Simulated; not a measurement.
At+, 84 electrons, occupied as [Hg] 6p4.

Method: Dirac Kohn-Sham, PBEsol, spin-unpolarised, spherical densities, finite nucleus; open shells fill j = l - 1/2 first; Fermi nuclear charge, rms radius 5.5391 fm; computed with a radial shooting solver on a logarithmic mesh with Libxc functionals.

Energy parts (Ry):
part                        energy
total                  -45826.5078
kinetic                 54021.2840
electron-nucleus      -116493.1615
Hartree                 17463.9859
exchange-correlation     -818.6162

Orbitals (lengths in bohr, moments of r in powers of bohr; r(max) is where P^2 peaks):
orbital  occ.  eigenvalue (Ry)    r(max)  small-component weight
1s1/2       2        -7029.975  0.009304                1.06e-01
2s1/2       2        -1273.899   0.05458                2.46e-02
2p1/2       2        -1225.869   0.03965                2.47e-02
2p3/2       4        -1034.897   0.04771                2.15e-02
3s1/2       2        -311.2215    0.1536                8.34e-03
3p1/2       2        -289.2951    0.1428                8.29e-03
3p3/2       4        -246.2495    0.1590                7.35e-03
3d3/2       4        -210.2644    0.1231                7.24e-03
3d5/2       6        -201.2083    0.1275                7.00e-03
4s1/2       2        -73.72578    0.3441                2.92e-03
4p1/2       2        -64.07784    0.3409                2.83e-03
4p3/2       4        -53.32093    0.3734                2.46e-03
4d3/2       4        -37.61083    0.3632                2.26e-03
4d5/2       6        -35.60440    0.3729                2.17e-03
4f5/2       6        -15.12498    0.3252                1.81e-03
4f7/2       8        -14.64758    0.3297                1.78e-03
5s1/2       2        -14.25998    0.7371                8.37e-04
5p1/2       2        -10.80489    0.7673                7.48e-04
5p3/2       4         -8.60736    0.8420                6.31e-04
5d3/2       4         -3.68641    0.9502                4.42e-04
5d5/2       6         -3.39789    0.9783                4.16e-04
6s1/2       2         -2.01480     1.709                1.55e-04
6p1/2       2         -1.22592     1.954                1.09e-04
6p3/2       2         -0.98029     2.202                8.42e-05
7s1/2       0         -0.38681     4.528                2.39e-05

The highest occupied level is 6p3/2 at -13.338 eV. For comparison, the ionisation energy in NIST's Atomic Spectra Database is 17.88 eV (semi-empirical). In exact Kohn-Sham theory the highest level is minus the ionisation energy, but local and semilocal functionals leave it too shallow, through self-interaction and a potential that decays too fast; potentials with the right tail come closer. The density falls to 0.001 e/bohr^3 at r = 4.28 bohr.

Beside tabulated values, note that spin-unpolarised runs miss the spin-polarisation part of the exchange energy of open shells.

Cost: the run behind this took 0.21 s on one thread (processor not recorded).
